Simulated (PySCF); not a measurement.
Isomers of C3H3F3O2.

All values: PBE0/pcSseg-1 (PySCF) at GFN2-xTB geometries, gas phase, one conformer each.

**Question.** Rank by the lowest Hirshfeld charge on any atom, highest value first.
A. `[CH3:1][O:2][C:3](=[O:4])[C:5]([F:6])([F:7])[F:8]` with C1–O2–C3–O4 0° (CF3COOCH3)
B. `[O:1]=[C:2]([OH:3])[CH2:4][C:5]([F:6])([F:7])[F:8]` with O1–C2–O3–H -2°, O1–C2–C4–C5 113°
C. `[F:1][CH:2]([F:3])[O:4][C@@H:5]1[O:6][C@@H:7]1[F:8]` with F1–C2–O4–C5 108°, C2–O4–C5–O6 26°

**Answer.** C (-0.142 e), A (-0.237 e), B (-0.262 e).

**Question.** Rank by HOMO energy, lowest first.
A. `[CH3:1][O:2][C:3](=[O:4])[C:5]([F:6])([F:7])[F:8]` with C1–O2–C3–O4 0° (CF3COOCH3)
B. `[O:1]=[CH:2][O:3][CH2:4][C:5]([F:6])([F:7])[F:8]` with O1–C2–O3–C4 3°, C2–O3–C4–C5 106° (2,2,2-trifluoroethyl formate)
C. `[F:1][CH:2]1[O:3][C@@H:4]([F:5])[C@H:6]([F:7])[O:8]1` with F1–C2–O3–C4 -99°, C2–O3–C4–F5 -121°, O3–C4–C6–F7 106°, C4–C6–O8–C2 26°
D. `[F:1][CH:2]([F:3])[O:4][C@@H:5]1[O:6][C@@H:7]1[F:8]` with F1–C2–O4–C5 108°, C2–O4–C5–O6 26°

**Answer.** C (-9.82 eV), A (-9.04 eV), B (-8.92 eV), D (-8.65 eV).

**Question.** Rank by dipole moment, lowest first.
A. `[F:1][CH:2]([F:3])[O:4][C@@H:5]1[O:6][C@@H:7]1[F:8]` with F1–C2–O4–C5 108°, C2–O4–C5–O6 26°
B. `[CH3:1][O:2][C:3](=[O:4])[C:5]([F:6])([F:7])[F:8]` with C1–O2–C3–O4 0° (CF3COOCH3)
C. `[F:1][CH:2]1[O:3][C@@H:4]([F:5])[C@H:6]([F:7])[O:8]1` with F1–C2–O3–C4 -99°, C2–O3–C4–F5 -121°, O3–C4–C6–F7 106°, C4–C6–O8–C2 26°
D. `[O:1]=[CH:2][O:3][CH2:4][C:5]([F:6])([F:7])[F:8]` with O1–C2–O3–C4 3°, C2–O3–C4–C5 106° (2,2,2-trifluoroethyl formate)

**Answer.** C (1.16 D), D (2.11 D), B (3.20 D), A (3.36 D).

All values together:

| SMILES | μ (D) | HOMO (eV) | LUMO (eV) | lowest IAO charge (e) | highest IAO charge (e) | lowest Hirshfeld charge (e) | highest Hirshfeld charge (e) |
| --- | --- | --- | --- | --- | --- | --- | --- |
| COC(=O)C(F)(F)F | 3.20 | -9.04 | -0.86 | -0.419 (O) | +0.771 (C) | -0.237 (O) | +0.252 (C) |
| O=COCC(F)(F)F | 2.11 | -8.92 | -0.34 | -0.427 (O) | +0.807 (C) | -0.237 (O) | +0.256 (C) |
| FC(F)O[C@@H]1O[C@@H]1F | 3.36 | -8.65 | 1.40 | -0.388 (O) | +0.599 (C) | -0.142 (O) | +0.197 (C) |
| O=C(O)CC(F)(F)F | 2.05 | -8.67 | -0.34 | -0.470 (O) | +0.816 (C) | -0.262 (O) | +0.263 (C) |
| FC1O[C@@H](F)[C@H](F)O1 | 1.16 | -9.82 | 1.59 | -0.364 (O) | +0.504 (C) | -0.142 (O) | +0.191 (C) |

Conformers: `[CH3:1][O:2][C:3](=[O:4])[C:5]([F:6])([F:7])[F:8]` with C1–O2–C3–O4 0°; `[O:1]=[CH:2][O:3][CH2:4][C:5]([F:6])([F:7])[F:8]` with O1–C2–O3–C4 3°, C2–O3–C4–C5 106°; `[F:1][CH:2]([F:3])[O:4][C@@H:5]1[O:6][C@@H:7]1[F:8]` with F1–C2–O4–C5 108°, C2–O4–C5–O6 26°; `[O:1]=[C:2]([OH:3])[CH2:4][C:5]([F:6])([F:7])[F:8]` with O1–C2–O3–H -2°, O1–C2–C4–C5 113°; `[F:1][CH:2]1[O:3][C@@H:4]([F:5])[C@H:6]([F:7])[O:8]1` with F1–C2–O3–C4 -99°, C2–O3–C4–F5 -121°, O3–C4–C6–F7 106°, C4–C6–O8–C2 26°.

Time and hardware: 5 timed runs behind this (PBE0/pcSseg-1 NMR shielding; inputs of 11 atoms) took 12 to 30 s of wall time each (median 16 s), on one thread of Arm Neoverse N1 or Arm Neoverse V2 (where recorded). Some hosts were shared with other jobs.
